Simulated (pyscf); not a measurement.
One insertion on the singlet surface with elements of a group swapped. ωB97M-D3(BJ)/def2-TZVP, kcal/mol, from the separated reactants. Structures and frequencies: ωB97X-D3(BJ)/def2-SVP in PySCF.

```csv
step,barrier,reaction energy,imaginary mode (i cm⁻¹)
`[Cl][Ga]` [singlet] + `[OH][SiH3]` → `[OH][Ga]([SiH3])[Cl]`,30.1,+4.1,226
`[Cl][In]` [singlet] + `[OH][SiH3]` → `[OH][In]([SiH3])[Cl]`,___,___,219
```

### Question
What belongs in the gaps?

### Answer

- `[Cl][In]` [singlet] + `[OH][SiH3]` → `[OH][In]([SiH3])[Cl]`, barrier: 42.1
- `[Cl][In]` [singlet] + `[OH][SiH3]` → `[OH][In]([SiH3])[Cl]`, reaction energy: +23.7

Row 1: On the reactant side the descent ends in a bound adduct, 10.0 kcal/mol under the separated species and 34.7 kcal/mol under the saddle at ωB97X-D3(BJ)/def2-TZVP. Row 2: On the reactant side the descent ends in a bound adduct, 11.8 kcal/mol under the separated species and 47.4 kcal/mol under the saddle at ωB97X-D3(BJ)/def2-TZVP. Each row is the saddle that its search found. Elements up to Kr have no core potential and no relativistic terms here. Elements past Kr carry the def2 core potentials, without spin-orbit coupling.
